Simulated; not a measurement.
Program: an electronic-structure code. Geometries: PBE0-D4/def2-TZVP. ΔE: electronic, gas phase. CCSD(T)/CBS is the MP2 limit (def2-TZVPP, def2-QZVPP) plus CCSD(T) − MP2 in def2-TZVPP, frozen cores. This one scheme is used for every species. DFT in def2-TZVPP. For Ge outer-core shells are correlated without core-valence functions, which leaves a few kJ/mol of doubt a bond. Scalar relativity is left out up to krypton. One conformer a species, not always the lowest.

Reaction (ligand exchange at a Ge–O bond): `[CH3][Ge]([OH])([F])[F]` + CH₃SH → `C[S][Ge]([CH3])([F])[F]` + H₂O

`[CH3][Ge]([OH])([F])[F]`:

Cartesian coordinates in Å:
```
C 0.357 1.212 0.482
Ge -0.131 -0.401 -0.419
O -0.443 -1.716 0.689
F -1.521 -0.194 -1.422
F 1.077 -0.914 -1.542
H 1.260 1.040 1.068
H -0.454 1.516 1.144
H 0.541 1.995 -0.253
H -0.687 -2.537 0.253
```

CH₃SH:

Cartesian coordinates in Å:
```
C 0.434 0.076 0.217
S -1.368 -0.017 0.144
H 0.893 -0.889 0.005
H 0.682 0.362 1.239
H 0.823 0.836 -0.459
H -1.464 -0.368 -1.147
```

`C[S][Ge]([CH3])([F])[F]`:

Z-matrix (Å, degrees):
```
C
S 1 1.820
H 1 1.089 2 111.0
H 1 1.089 2 105.9 3 -118.1
H 1 1.090 2 111.8 3 123.8
Ge 2 2.187 1 98.1 3 -57.5
F 6 1.727 2 106.0 1 166.1
C 6 1.926 2 120.1 1 -69.7
F 6 1.735 2 108.0 1 53.5
H 8 1.090 6 108.8 2 178.3
H 8 1.090 6 109.5 2 -61.7
H 8 1.090 6 110.0 2 58.7
```

H₂O:

Z-matrix (Å, degrees):
```
O
H 1 0.960
H 1 0.960 2 105.1
```

CCSD(T)/CBS gives -0.02 eV.

(1) Another level gave -0.09 eV. Which?
A. B2PLYP/def2-TZVPP
B. PBE-D4/def2-TZVPP
C. r2SCAN-D4/def2-TZVPP
D. BHLYP/def2-TZVPP

Largest T1 diagnostic among the species: 0.012.

Answers

(1) B. PBE-D4 -0.09, B2PLYP 0.07, r2SCAN-D4 0.00, BHLYP 0.13 eV.

Leaving LDA and LC-ωPBE aside and taking each functional with its dispersion term where it has one, the values, not all of them listed here, spread over 0.19 eV, from revPBE-D4 to B2PLYP. The D4 term adds −0.10 eV with B3LYP and −0.06 eV with PBE0; it sums over pairs of atoms, weighted by their polarisabilities, and B3LYP, whose exchange is more repulsive, gets the larger term.

B3LYP here is the variant with VWN-RPA as its local correlation; programs differ in this.

CCSD(T)/CBS has its own doubt, a few kJ/mol and more with outer-core shells, so smaller differences from it don't rank the levels.

Wall times of runs on species here (3 to 12 atoms): revPBE-D4/def2-TZVPP single point (4 runs), 0.2 to 3 s each on 2 to 4 threads, plus one NVIDIA H100 GPU for one of the runs; r2SCAN-D4/def2-TZVPP single point (4 runs), 0.45 to 4.3 s each on 2 to 4 threads, plus one NVIDIA H100 GPU for one of the runs; CCSD(T)/def2-QZVPP single point (2 runs), 1.4 to 14 s each on 2 to 4 threads; PBE0-D4/def2-TZVP vibrational analysis (4 runs), 0.8 s to 2.1 min each on 2 to 4 threads, plus one NVIDIA H100 GPU for one of the runs. The processor was Intel Xeon 6975P-C (where recorded). Some hosts and some GPUs were shared with other jobs. The program was a development build.
